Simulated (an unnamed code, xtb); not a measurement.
**Ranking isomers of C6H3BrF2**

9 gas-phase structures of C6H3BrF2, from a drawn sample of its isomers (lower ones may exist). Each was relaxed with GFN2-xTB; where two conformers were screened, the lower at r2SCAN-D4/def2-SVP//GFN2-xTB is listed:

A. `C#CC#CC(F)(F)CBr`, a singlet
B. `C#CCC#CC(F)(F)Br`, a singlet
C. `C#C[C@]1(Br)CC(F)=C1F`, a singlet
D. `C=CC#CC(Br)=C(F)F`, a singlet
E. `C#C/C(Br)=C/C(F)=C/F`, a singlet
F. `F/C=C1C(F)=CC/1=C/Br`, a singlet
G. `C#CC=C=CC(F)(F)Br`, a singlet
H. `C=C1C=C(F)/C1=C(/F)Br`, a singlet
I. `F[C@@]12[C@H]3[C@@H]1C(Br)=C[C@]32F`, a singlet

Make a reasoned guess at their ranking by r2SCAN-D4/def2-SVP//GFN2-xTB single-point energy.

Calculated order at r2SCAN-D4/def2-SVP//GFN2-xTB: H (0.0), F (0.7), D (4.3), E (13.4), I (14.0), G (18.1), A (18.8), C (20.6), B (30.3) kcal/mol. Less than 1 kcal/mol parts H and F; E and I; G and A, so the order within those pairs means little.

Energies above the lowest of each column, in kcal/mol; the last columns are at r2SCAN-D4/def2-SVP geometries and were run for some of them only (a dash: not run or not comparable):

| structure | GFN2-xTB | HF/STO-3G | r2SCAN-D4/def2-SVP//GFN2-xTB | r2SCAN-D4/def2-SVP | CCSD(T)/def2-SVP + ΔMP2/def2-TZVPP |
| --- | --- | --- | --- | --- | --- |
| H | 1.1 | 4.0 | 0.0 | 0.0 | 0.0 |
| F | 0.1 | 6.2 | 0.7 | 0.9 | 0.4 |
| D | 9.0 | 12.2 | 4.3 | 3.9 | 1.8 |
| E | 14.0 | 23.9 | 13.4 | 13.0 | – |
| I | 0.0 | 0.0 | 14.0 | 13.7 | – |
| G | 22.0 | 33.8 | 18.1 | 17.3 | – |
| A | 22.2 | 22.9 | 18.8 | – | – |
| C | 13.3 | 9.7 | 20.6 | – | – |
| B | 22.9 | 26.6 | 30.3 | – | – |

CCSD(T)/def2-SVP + ΔMP2/def2-TZVPP puts H lowest of those it was run on, with F within 1 kcal/mol; GFN2-xTB picks I, HF/STO-3G picks I. Flexible structures stand in one conformer each, not always the lowest. Frequencies (GFN2-xTB) were run for D, F, H alone. ΔMP2 is the change of the MP2 energy from the smaller to the larger basis.

Over these structures GFN2-xTB departs from r2SCAN-D4/def2-SVP//GFN2-xTB by 5.2 kcal/mol on average once a common shift is removed. The r2SCAN-D4/def2-SVP//GFN2-xTB energy: about 2.3 s on a shared host (unnamed code, xtb 6.7.1).

Hardware for the timed runs behind this: 4 threads of Arm Neoverse V2. The machines were shared, and the unnamed code was a development build.
